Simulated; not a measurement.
The mendelevium ion Md2+, configuration [Rn] 5f13 (the NIST ground configuration).

Method: scalar-relativistic Kohn-Sham, r2SCAN, spin-polarised, spherical densities, finite nucleus; open shells are filled with parallel spins first (spin-orbit coupling, left out, can overturn this in heavy ions); meta-GGA in the generalised Kohn-Sham scheme; Fermi nuclear charge, rms radius 5.89 fm (estimated from 0.836 A^(1/3) + 0.57 fm); hard spherical wall at 2 bohr; computed with a radial shooting solver on a logarithmic mesh with Libxc functionals.

Energy parts (eV):
part                       energy
total                  -968778.04
kinetic                1192139.43
electron-nucleus      -2504855.31
Hartree                 359300.60
exchange-correlation    -15362.76

Orbitals (lengths in bohr, moments of r in powers of bohr; r(90%) holds 90 % of the orbital's charge):
1s down: occ. 1; eigenvalue (eV) -146323.0; <r^4> 1.171e-07; r(90%) 0.0221
1s up: occ. 1; eigenvalue (eV) -146323.0; <r^4> 1.171e-07; r(90%) 0.0221
2s up: occ. 1; eigenvalue (eV) -28398.58; <r^4> 0.00001525; r(90%) 0.0777
2s down: occ. 1; eigenvalue (eV) -28398.58; <r^4> 0.00001525; r(90%) 0.0777
2p up: occ. 3; eigenvalue (eV) -22707.04; <r^4> 0.00001548; r(90%) 0.0779
2p down: occ. 3; eigenvalue (eV) -22707.03; <r^4> 0.00001548; r(90%) 0.0779
3s up: occ. 1; eigenvalue (eV) -7363.767; <r^4> 0.0005357; r(90%) 0.188
3s down: occ. 1; eigenvalue (eV) -7363.543; <r^4> 0.0005356; r(90%) 0.188
3p up: occ. 3; eigenvalue (eV) -5812.631; <r^4> 0.0006941; r(90%) 0.202
3p down: occ. 3; eigenvalue (eV) -5812.390; <r^4> 0.0006941; r(90%) 0.202
3d up: occ. 5; eigenvalue (eV) -4653.649; <r^4> 0.0005456; r(90%) 0.190
3d down: occ. 5; eigenvalue (eV) -4653.464; <r^4> 0.0005456; r(90%) 0.190
4s up: occ. 1; eigenvalue (eV) -1954.182; <r^4> 0.01034; r(90%) 0.392
4s down: occ. 1; eigenvalue (eV) -1954.082; <r^4> 0.01034; r(90%) 0.392
4p up: occ. 3; eigenvalue (eV) -1448.571; <r^4> 0.01515; r(90%) 0.432
4p down: occ. 3; eigenvalue (eV) -1448.516; <r^4> 0.01515; r(90%) 0.432
4d up: occ. 5; eigenvalue (eV) -1004.830; <r^4> 0.01867; r(90%) 0.457
4d down: occ. 5; eigenvalue (eV) -1004.756; <r^4> 0.01866; r(90%) 0.457
4f up: occ. 7; eigenvalue (eV) -559.3905; <r^4> 0.01891; r(90%) 0.460
4f down: occ. 7; eigenvalue (eV) -559.2133; <r^4> 0.01890; r(90%) 0.460
5s up: occ. 1; eigenvalue (eV) -426.4526; <r^4> 0.1728; r(90%) 0.790
5s down: occ. 1; eigenvalue (eV) -425.8920; <r^4> 0.1724; r(90%) 0.790
5p up: occ. 3; eigenvalue (eV) -266.5630; <r^4> 0.3007; r(90%) 0.909
5p down: occ. 3; eigenvalue (eV) -265.7795; <r^4> 0.3001; r(90%) 0.909
5d up: occ. 5; eigenvalue (eV) -116.1542; <r^4> 0.5820; r(90%) 1.08
5d down: occ. 5; eigenvalue (eV) -115.2402; <r^4> 0.5821; r(90%) 1.08
6s up: occ. 1; eigenvalue (eV) -39.2007; <r^4> 2.415; r(90%) 1.53
6s down: occ. 1; eigenvalue (eV) -38.5185; <r^4> 2.422; r(90%) 1.53
6p up: occ. 3; eigenvalue (eV) 9.2201; <r^4> 3.136; r(90%) 1.61
6p down: occ. 3; eigenvalue (eV) 9.7619; <r^4> 3.142; r(90%) 1.61
5f up: occ. 7; eigenvalue (eV) 21.5809; <r^4> 1.455; r(90%) 1.40
5f down: occ. 6; eigenvalue (eV) 22.4746; <r^4> 1.461; r(90%) 1.40
6d up: occ. 0; eigenvalue (eV) 69.3849; <r^4> 3.693; r(90%) 1.67
6d down: occ. 0; eigenvalue (eV) 69.8651; <r^4> 3.696; r(90%) 1.67
7s up: occ. 0; eigenvalue (eV) 151.8964; <r^4> 4.073; r(90%) 1.74
7s down: occ. 0; eigenvalue (eV) 152.5230; <r^4> 4.068; r(90%) 1.74
7p up: occ. 0; eigenvalue (eV) 214.9461; <r^4> 4.003; r(90%) 1.75
7p down: occ. 0; eigenvalue (eV) 215.6166; <r^4> 3.999; r(90%) 1.75

The highest occupied level is 5f down at 22.475 eV. Spin moment in Bohr magnetons: 1.

Timing: the calculation behind this took 0.26 s on one thread (processor not recorded).
